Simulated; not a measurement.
Values are calculated unless marked as measured or tabulated.
Md2+, configuration [Xe] 4f14 5d10 5f13 6p6 7s2 (not the ground configuration). Level of theory: scalar-relativistic Kohn-Sham, PBE, spin-polarised, spherical densities, point nucleus; open shells are filled with parallel spins first (spin-orbit coupling, left out, can overturn this in heavy ions) (a radial shooting solver on a logarithmic mesh with Libxc functionals).

Local quantities along the radius. ELF = 1/(1 + alpha^2) is the electron localisation function; alpha = (tau - tau_W)/tau_unif compares the Pauli kinetic energy density with that of the uniform gas (summed over spins). tau is taken from the large components.

r (bohr)	ELF	alpha
0.001269	1.000	0.02243
0.001733	0.999	0.02896
0.002368	0.998	0.03975
0.003235	0.997	0.05909
0.004419	0.991	0.09731
0.006037	0.968	0.1814
0.008248	0.872	0.3830
0.01127	0.588	0.8376
0.01539	0.345	1.378
0.02103	0.428	1.155
0.02873	0.685	0.6775
0.03925	0.732	0.6047
0.05362	0.468	1.065
0.07326	0.387	1.259
0.1001	0.673	0.6969
0.1367	0.562	0.8820
0.1868	0.342	1.386
0.2552	0.689	0.6726
0.3486	0.550	0.9049
0.4763	0.320	1.458
0.6507	0.655	0.7260
0.8889	0.485	1.030
1.214	0.389	1.253
1.659	0.370	1.305
2.266	0.206	1.965
3.096	0.385	1.263
4.23	0.849	0.4222
5.779	0.959	0.2076
7.895	0.942	0.2473

On this mesh the ELF has minima near r = 0.015, 0.063, 0.19, 0.41, 1.2, 2.3 bohr, which separate the shells, and maxima near 0.034 (0.75), 0.12 (0.69), 0.30 (0.70), 0.65 (0.65), 1.4 (0.40).

Self-consistent cycle (total energy in hartree, residual of the potential): 1: -35627.26975, 2e+01; 2: -35647.54278, 1e+01; 3: -35649.26581, 2e+00; 4: -35648.40864, 7e-01; 5: -35648.51344, 2e-01; 6: -35648.53411, 5e-02; 7: -35648.53604, 1e-02; 8: -35648.53606, 3e-03; 9: -35648.53607, 3e-04; 10: -35648.53607, 1e-04; 11: -35648.53607, 5e-06; 12: -35648.53607, 2e-07; 13: -35648.53607, 5e-08; 14: -35648.53607, 2e-08.

Timing: the run behind this took 0.49 s of wall time on one thread of Arm Neoverse N1. The host was shared, so the time is rough.
